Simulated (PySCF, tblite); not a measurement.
Isomers of C7H12OSSi. Calculated harmonic vibrations of the isolated species, GFN2-xTB (tblite), most abundant isotopes, no scaling. This tight-binding method is rough: wavenumbers can miss measured ones by several per cent, in bad cases by 10 to 20. Modes of hydrogen on silicon can be 10 to 20 % off. One conformer each.

Electronic energies: PBE0/pcSseg-1 single points on the GFN2-xTB geometries (PySCF, gas phase).

```
                 SMILES  electronic energy, lowest = 0 (kJ/mol)
C=C(C)/C=C/[Si@H]1OCCS1                                     0.0
  CCC1=C(SC)[SiH2]C=CO1                                   159.2
  C=C[Si]1(SCC(C)=O)CC1                                   169.8
C=C([SiH2]OC(C)=S)C1CC1                                   133.4
```

Question: How do GFN2-xTB zero-point energies change the relative energies?

Answer: 
```json
{"SMILES": "C=C(C)/C=C/[Si@H]1OCCS1", "ZPE (kJ/mol)": "450.7", "of it from modes above 1550 cm⁻¹": "232.6", "electronic (kJ/mol)": "0.0", "with ZPE, lowest = 0 (kJ/mol)": "0.0", "lowest mode (cm⁻¹)": "22", "rings": "1"}
{"SMILES": "C=C([SiH2]OC(C)=S)C1CC1", "ZPE (kJ/mol)": "440.8", "of it from modes above 1550 cm⁻¹": "220.9", "electronic (kJ/mol)": "133.4", "with ZPE, lowest = 0 (kJ/mol)": "123.5", "lowest mode (cm⁻¹)": "25", "rings": "1"}
{"SMILES": "CCC1=C(SC)[SiH2]C=CO1", "ZPE (kJ/mol)": "441.7", "of it from modes above 1550 cm⁻¹": "227.0", "electronic (kJ/mol)": "159.2", "with ZPE, lowest = 0 (kJ/mol)": "150.1", "lowest mode (cm⁻¹)": "47", "rings": "1"}
{"SMILES": "C=C[Si]1(SCC(C)=O)CC1", "ZPE (kJ/mol)": "447.5", "of it from modes above 1550 cm⁻¹": "239.1", "electronic (kJ/mol)": "169.8", "with ZPE, lowest = 0 (kJ/mol)": "166.6", "lowest mode (cm⁻¹)": "48", "rings": "1"}
```

The zero-point energies span 9.9 kJ/mol, from `C=C([SiH2]OC(C)=S)C1CC1` to `C=C(C)/C=C/[Si@H]1OCCS1`. The order is unchanged.

Question: And how do the electronic energies of GFN2-xTB itself compare?

Answer: `C=C(C)/C=C/[Si@H]1OCCS1` 0.0; `C=C([SiH2]OC(C)=S)C1CC1` 70.5; `CCC1=C(SC)[SiH2]C=CO1` 148.8; `C=C[Si]1(SCC(C)=O)CC1` 290.2 kJ/mol, lowest = 0. Against the energies above, taken from the same isomer `C=C(C)/C=C/[Si@H]1OCCS1`, the largest difference is 120.4 kJ/mol.

Wall-clock times with 22 atoms in the input: PBE0/pcSseg-1 NMR shielding in PySCF (4 runs), 49 s to 3.3 min each. They ran on one thread of various Arm Neoverse and Intel Xeon processors. Each time covers all that its run computed. The hosts were shared with other jobs, which can slow a run.
